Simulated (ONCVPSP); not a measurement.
**Transferability test, ONCV potential for radium**

ONCVPSP 4.0.1 input, shortened (lines: element, Z, core and valence counts, functional; n l f; lmax; l rc ep ncon nbas qcut; lloc lpopt rc5 dvloc0; l nproj debl; icmod fcfact rcfact), LDA (Perdew-Wang 92), scalar-relativistic:

```
  Ra 88.00   13    4  -001012      upf
    1    0    2.00
    2    0    2.00
    2    1    6.00
    3    0    2.00
    3    1    6.00
    3    2   10.00
    4    0    2.00
    4    1    6.00
    4    2   10.00
    4    3   14.00
    5    0    2.00
    5    1    6.00
    5    2   10.00
    6    0    2.00
    6    1    6.00
    6    2    0.50
    7    0    1.50
    3
    0    2.75    0.00    4    8    5.40
    1    3.30    0.00    4    8    4.90
    2    3.25    0.00    3    6    3.10
    3    3.20    0.09    3    7    3.90
    4    5    2.50    1.00
    0    2    2.80
    1    2    3.60
    2    2    3.30
    3    1    2.40
    3    4.75    1.45
```

Energies are relative to the spin-unpolarised reference configuration 6s2 6p6 6d0.5 7s1.5; without spin polarisation the order of configurations can differ from experiment. Not all tests gave a result: 1 of 4 tests not solved or not reliable.

```json
{"valence configuration": "6s2 6p6 6d0 7s2", "charge": "0", "ΔE all-electron (eV)": "-0.999", "error AE − PS (meV)": "+0.6"}
{"valence configuration": "6s2 6p6 6d0 7s1", "charge": "+1", "ΔE all-electron (eV)": "4.642", "error AE − PS (meV)": "+0.3"}
{"valence configuration": "6s2 6p6 6d1 7s1", "charge": "0", "ΔE all-electron (eV)": "1.010", "error AE − PS (meV)": "-2.1"}
```

Levels in the configuration 6s2 6p6 6d0 7s1:

| level | all-electron (eV) | pseudo (eV) |
| --- | --- | --- |
| 6s | -40.933 | -40.917 |
| 6p | -22.374 | -22.368 |
| 7s | -7.955 | -7.954 |

Time and hardware: the ONCVPSP run behind this took 6.6 s on one thread (processor not recorded).
